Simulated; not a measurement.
Cost and result for the atomization energy of `C=C[Si](N)F` radical (10 atoms, 9 bonds).

```xyz
10

C    -0.809   -0.222    1.466
C     0.203   -0.793    0.811
Si    0.464   -0.595   -1.007
N    -0.080    0.945   -1.481
F     2.027   -0.871   -1.292
H    -0.970   -0.378    2.529
H    -1.520    0.425    0.960
H     0.874   -1.454    1.357
H    -0.243    1.186   -2.444
H     0.056    1.758   -0.899
```

The species carries charge 0 and has multiplicity 2. All single points use the PBE0-D4/def2-TZVP geometry. It is one conformer, not always the lowest. Program: an electronic-structure code. All runs use 4 threads of a server CPU on a shared host. Times are those of one run each, without the atoms' runs, and a repeat can differ threefold. Electronic energies, without spin–orbit coupling; frozen cores. CCSD(T)/CBS adds CCSD(T) − MP2 in def2-TZVPP to the MP2 limit, and its time is that of the two runs behind it. T1 = 0.023; ⟨S²⟩ of the reference is 0.84. B3LYP takes the VWN-RPA correlation (the form of Gaussian; ORCA's B3LYP/G).

CCSD(T)/CBS is a level of theory with its own doubt, some kJ/mol a heavy atom from the limit and from the frozen cores, so smaller differences don't rank the functionals.

| level | functions | wall time |
| --- | --- | --- |
| LDA (SPW92)/def2-TZVPP | 236 | 1.8 s |
| revPBE-D4/def2-TZVPP | 236 | 2.6 s |
| r2SCAN-D4/def2-TZVPP (with forces) | 236 | 4.7 s |
| B3LYP-D4/def2-TZVPP (with forces) | 236 | 5 s |
| r2SCANh-D4/def2-TZVPP | 236 | 6.5 s |
| B2PLYP/def2-TZVPP | 236 | 7 s |
| B97M-V/def2-TZVPP | 236 | 8 s |
| ωB97X-V/def2-TZVPP | 236 | 10 s |
| ωB97M-V/def2-TZVPP (with forces) | 236 | 12 s |
| CCSD(T)/def2-SVP | 99 | 14 s |
| MP2/def2-QZVPP | 448 | 52 s |
| CCSD(T)/def2-TZVPP | 236 | 11 min |
| CCSD(T)/CBS(def2) | – | 12 min |

What atomization energy does each give, and how far from CCSD(T)/CBS? (Estimate.)

The program gave:
| level | atomization (kJ/mol) | difference from CCSD(T)/CBS | per bond |
| --- | --- | --- | --- |
| LDA (SPW92)/def2-TZVPP | 4479.9 | 576.1 | 64.0 |
| revPBE-D4/def2-TZVPP | 3900.9 | -2.9 | -0.3 |
| r2SCAN-D4/def2-TZVPP (with forces) | 3919.2 | 15.4 | 1.7 |
| B3LYP-D4/def2-TZVPP (with forces) | 3916.2 | 12.4 | 1.4 |
| r2SCANh-D4/def2-TZVPP | 3890.3 | -13.5 | -1.5 |
| B2PLYP/def2-TZVPP | 3871.5 | -32.3 | -3.6 |
| B97M-V/def2-TZVPP | 3909.2 | 5.4 | 0.6 |
| ωB97X-V/def2-TZVPP | 3910.7 | 6.9 | 0.8 |
| ωB97M-V/def2-TZVPP (with forces) | 3912.6 | 8.8 | 1.0 |
| CCSD(T)/def2-SVP | 3634.0 | -269.8 | -30.0 |
| MP2/def2-QZVPP | 3928.9 | 25.1 | 2.8 |
| CCSD(T)/def2-TZVPP | 3788.2 | -115.6 | -12.9 |
| CCSD(T)/CBS(def2) | 3903.8 | 0.0 | 0.0 |

At CCSD(T), def2-SVP lies −269.9 kJ/mol from the extrapolated value and def2-TZVPP −115.7 kJ/mol: correlation converges slowly with the basis, and small sets miss more of it in the bonded molecule than in its fragments. From PBE to PBE0 (25 % exact exchange), in def2-TZVPP and without D4, the atomization energy moves by −83.1 kJ/mol: exact exchange takes away binding that semilocal exchange gives to molecules. The D4 term adds +33.5 kJ/mol with B3LYP and +17.4 kJ/mol with PBE0; it sums over pairs of atoms, weighted by their polarisabilities, and B3LYP, whose exchange is more repulsive, gets the larger term.

Hardware used for the timed runs behind this: 2 to 4 threads of Arm Neoverse V2 (where recorded). Some machines were shared with other jobs. The program was a development build.
